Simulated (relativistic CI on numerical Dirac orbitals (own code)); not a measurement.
Computed by Dirac-Coulomb-Breit CI, KLI orbitals optimised for each configuration, model QED, unscaled Slater integrals (own radial code, finite nucleus).

Configurations in the expansion (outside the closed core [Ne]): 3s²3p⁶3d⁵, 3s²3p⁵3d⁶, 3s²3p⁴3d⁷, 3s3p⁶3d⁶, 3p⁶3d⁷, 3s3p⁵3d⁷, 3s²3p⁶3d⁴4s, 3s²3p⁶3d⁴4p, 3s²3p⁴3d⁶4s, 3s²3p⁶3d⁴4d, 3s²3p⁴3d⁶4p, 3s²3p⁵3d⁵4s, 3s²3p⁶3d⁴4f, 3s3p⁵3d⁶4s, 3s²3p⁵3d⁵4p, 3s3p⁵3d⁶4p, 3s²3p⁶3d³4s², 3s3p⁶3d⁵4s, 3s²3p⁶3d³4s4p, 3p⁶3d⁶4p. Levels of other configurations are missing.

At this charge energies of transitions that change n are usually good to better than 1 %, and those within a shell (Δn = 0) to a few per cent.

Outline of the computed level scheme of Fr LXV. Lowest level of each configuration: 3s²3p⁶3d⁵ ²D5/2 at 0.000 eV; 3s²3p⁵3d⁶ ⁴G°11/2 at 532.210 eV.

Some strong electric-dipole decays among the lowest 45 levels: 3s²3p⁵3d⁶ ²D°5/2 → 3s²3p⁶3d⁵ ²D5/2 (3.6e+12 s⁻¹); 3s²3p⁵3d⁶ ²P°3/2 → 3s²3p⁶3d⁵ ²D5/2 (3.1e+12 s⁻¹); 3s²3p⁵3d⁶ ⁴D°7/2 → 3s²3p⁶3d⁵ ²D5/2 (1.1e+12 s⁻¹); 3s²3p⁵3d⁶ ⁴D°7/2 → 3s²3p⁶3d⁵ ²D5/2 (2.7e+11 s⁻¹); 3s²3p⁵3d⁶ ²P°1/2 → 3s²3p⁶3d⁵ ⁴D3/2 (2.6e+10 s⁻¹); 3s²3p⁵3d⁶ ²P°3/2 → 3s²3p⁶3d⁵ ²D5/2 (2.5e+10 s⁻¹); 3s²3p⁵3d⁶ ⁴G°11/2 → 3s²3p⁶3d⁵ ²H11/2 (2.0e+10 s⁻¹); 3s²3p⁵3d⁶ ⁴D°7/2 → 3s²3p⁶3d⁵ ²G9/2 (1.9e+10 s⁻¹).

LS names give the leading component of a level, which can be under half, so a name can repeat, a term be missing and a line seem to break the LS rules.

Timing: the calculation behind this needed 12 s on one thread (processor not recorded).
